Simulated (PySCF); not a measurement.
Compound: Tc(CN)(CO)5, C6NO5Tc (singlet state).
Cartesian coordinates in Å at the PBE0-D3(BJ)/def2-SVP level; atoms count from 1:
```xyz
13
C6NO5Tc angstrom
Tc     0.005   -0.003   -0.125
C     -0.018   -0.019    1.976
N     -0.038   -0.025    3.139
C      0.023    0.016   -2.096
O      0.032    0.030   -3.237
C      1.998   -0.004    0.011
O      3.127   -0.007    0.122
C     -1.988   -0.008   -0.028
O     -3.120   -0.014    0.060
C      0.001    1.988    0.013
O     -0.002    3.117    0.128
C      0.006   -1.996   -0.020
O      0.006   -3.127    0.079
```

Computed, not measured: PBE0-D3(BJ)/def2-SVP geometry optimisation, gas phase, def2 core potentials past Kr in PySCF.

**Question.** Which atoms are bound to Tc1, and at what distances?

**Answer.** 6 atoms: C4 1.972 Å, C10 1.996 Å, C8 1.996 Å, C12 1.997 Å, C6 1.997 Å, C2 2.101 Å. The nearest atom not counted as bound is O5, at 3.11 Å.

**Question.** List the angles at Tc1.

**Answer.** 
| angle | degrees | distance of the outer atoms (Å) |
| --- | --- | --- |
| C2–Tc1–C4 | 179.8 | 4.07 |
| C6–Tc1–C8 | 173.3 | 3.99 |
| C10–Tc1–C12 | 173.0 | 3.99 |
| C4–Tc1–C12 | 93.6 | 2.89 |
| C4–Tc1–C10 | 93.4 | 2.89 |
| C4–Tc1–C6 | 93.4 | 2.89 |
| C4–Tc1–C8 | 93.3 | 2.89 |
| C6–Tc1–C10 | 89.9 | 2.82 |
| C8–Tc1–C10 | 89.8 | 2.82 |
| C6–Tc1–C12 | 89.7 | 2.82 |
| C8–Tc1–C12 | 89.7 | 2.82 |
| C2–Tc1–C6 | 86.8 | 2.82 |
| C2–Tc1–C8 | 86.6 | 2.81 |
| C2–Tc1–C12 | 86.5 | 2.81 |
| C2–Tc1–C10 | 86.5 | 2.81 |

**Question.** What is the shape at Tc1?

**Answer.** Octahedral: the three widest angles are 179.8°, 173.3° and 173.0°, the others run from 86.5° to 93.6°. The Tc–C distances aren't all alike: 1.972 to 2.101 Å.

**Question.** What are the other bond lengths?

**Answer.** C2–N3 1.163 Å; C4–O5 1.141 Å; C6–O7 and 3 like bonds 1.135 Å.

**Question.** Give some angles away from the centre.

**Answer.** Tc1–C2–N3 179.6°, Tc1–C4–O5 179.8°, Tc1–C6–O7 178.3°.

Point group: C4v (every atom within 0.08 Å of its image). Charge 0, singlet. No PBE0-D3(BJ)/def2-SVP frequencies stand behind this structure, so it isn't proved a minimum.

Timing: the PBE0-D3(BJ)/def2-SVP geometry optimisation behind this (13 atoms in its input) took 3.5 min of wall time on one thread of Intel Xeon Platinum 8488C, with a peak memory of 1.2 GiB. The host was shared, so the time is rough.
